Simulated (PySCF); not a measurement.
Field gradients at the hydrogen positions

Compound: C3H5FN2Si.
Atom-mapped SMILES: `[F:1][c:2]1[cH:3][n:4][cH:5][n:6]1[SiH3:7]` (hydrogens: H8 on C3; H9 on C5; H10, H11, H12 on Si7)

Geometry (PBE0-D3(BJ)/def2-SVP, Å), atoms numbered from 1 in this order:
```
atom  x, y, z in Å
F1    -0.241    1.863    0.102
C2    -0.612    0.606   -0.054
C3    -1.840    0.023   -0.179
N4    -1.664   -1.331   -0.320
C5    -0.379   -1.539   -0.280
N6     0.346   -0.373   -0.115
Si7    2.115   -0.174    0.001
H8    -2.818    0.500   -0.174
H9     0.115   -2.508   -0.364
H10    2.654   -1.552   -0.140
H11    2.463    0.411    1.323
H12    2.586    0.709   -1.099
```

Level: PBE0/pcSseg-1 (PySCF, non-relativistic); Q(2H) = 0.00286 b; rigid geometry, the same for H and D, with no vibrational averaging.

Question: Rank these positions by the coupling χzz of a deuteron there, largest first.
A. H9 (aromatic hydrogen)
B. H8 (aromatic hydrogen)
C. H11 (Si–H hydrogen)

Answer: B (211 kHz), A (205 kHz), C (94 kHz).

Tabulate Vzz, the asymmetry η and χzz = 234.96 MHz × Q × Vzz for every hydrogen position.

```json
{"atom": "H8", "bonded to": "C3", "bond length (Å)": "1.088", "Vzz (au)": "0.3140", "η": "0.09", "χzz (kHz)": "211"}
{"atom": "H9", "bonded to": "C5", "bond length (Å)": "1.091", "Vzz (au)": "0.3046", "η": "0.12", "χzz (kHz)": "205"}
{"atom": "H10", "bonded to": "Si7", "bond length (Å)": "1.486", "Vzz (au)": "0.1410", "η": "0.06", "χzz (kHz)": "95"}
{"atom": "H11", "bonded to": "Si7", "bond length (Å)": "1.487", "Vzz (au)": "0.1405", "η": "0.04", "χzz (kHz)": "94"}
{"atom": "H12", "bonded to": "Si7", "bond length (Å)": "1.487", "Vzz (au)": "0.1405", "η": "0.04", "χzz (kHz)": "94"}
```

Average by the element that carries the hydrogen.

on C: 208 kHz over 2 positions, mean bond length 1.089 Å; on Si: 95 kHz over 3 positions, mean bond length 1.487 Å.

A static deuteron (I = 1) shows a doublet split by (3/2)χ, (3/4)χ(1 + η) and (3/4)χ(1 − η) with the field along z, y and x of the gradient. What are these for H12?

With |χ| = 94.4 kHz and η = 0.040: 142, 74 and 68 kHz, to first order and without motion.

Isolated species at its PBE0-D3(BJ)/def2-SVP geometry, gas phase. These gradients aren't converged with respect to the basis.

The run behind these numbers computed NMR shieldings as well. On an Arm Neoverse V2 with one thread (shared host), this took 19 s of wall time (with the writing of density and orbital grids) and 0.87 GiB of memory at its peak.
